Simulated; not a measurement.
Reactions of C$_{2}$H$_{9}$NSSi, SMILES `CC(S)N[SiH3]`.

Computed with an electronic-structure code on PBE0-D4/def2-TZVP structures; ΔE is electronic, products minus reactants. CBS: MP2 limit from def2 TZ/QZ plus the TZ coupled-cluster correction, frozen cores. This one scheme is used for every species. For Ge outer-core shells are correlated without core-valence functions, which leaves a few kJ/mol of doubt a bond. Scalar relativity is left out up to krypton. One conformer a species, not always the lowest.

```
                                                                  reaction  CCSD(T)/CBS(def2) (kcal/mol)
                         `CC(S)N[SiH3]` + ethanol → `CCO[SiH3]` + `CC(N)S`                          -8.1
`CC(S)N[SiH3]` + `[OH][Zn][O][SiH3]` → `[SiH3][O][Zn][O][SiH3]` + `CC(N)S`                             ?
                           `CC(S)N[SiH3]` + `NCS` → `NCS[SiH3]` + `CC(N)S`                          -0.1
             `CC(S)N[SiH3]` + `OC[SiH2]Cl` → `[SiH3]OC[SiH2]Cl` + `CC(N)S`                          -7.8
           `CC(S)N[SiH3]` + `N[CH2][GeH3]` → `CN[CH2][GeH3]` + `[SiH3]NCS`                             ?
                               `CC(S)N[SiH3]` + NH₃ → `NC(S)N[SiH3]` + CH₄                           3.8
                       `CC(S)N[SiH3]` + `CNCF` → `CN([SiH3])CF` + `CC(N)S`                           3.4
          `CC(S)N[SiH3]` + `[NH2][Zn][OH]` → `C[O][Zn][NH2]` + `[SiH3]NCS`                             ?
                            `CC(S)N[SiH3]` + CH₃OH → `COC(C)S` + `N[SiH3]`                          -1.5
           `CC(S)N[SiH3]` + `N[SiH](N)Cl` → `N[SiH](Cl)N[SiH3]` + `CC(N)S`                           0.2
```

Q: Fill in the missing values. (An estimate is asked.)

A: Computed: `CC(S)N[SiH3]` + `[OH][Zn][O][SiH3]` → `[SiH3][O][Zn][O][SiH3]` + `CC(N)S`: -12.4 kcal/mol; `CC(S)N[SiH3]` + `N[CH2][GeH3]` → `CN[CH2][GeH3]` + `[SiH3]NCS`: +10.4 kcal/mol; `CC(S)N[SiH3]` + `[NH2][Zn][OH]` → `C[O][Zn][NH2]` + `[SiH3]NCS`: +20.8 kcal/mol.

Largest T1 diagnostic: 0.017, for `[NH2][Zn][OH]`.

Wall-clock times of runs on species here (4 to 14 atoms): PBE0-D4/def2-TZVP relaxation (25 runs), 0.85 s to 2.7 min each on 2 to 4 threads, plus one NVIDIA H100 GPU for one of the runs; PBE0-D4/def2-TZVP vibrational analysis (19 runs), 1.7 s to 4.2 min each on 2 to 4 threads, plus one NVIDIA H100 GPU for one of the runs. They ran on various AMD EPYC, Arm Neoverse and Intel Xeon processors (where recorded). Some hosts and some GPUs were shared, and the program was a development build.
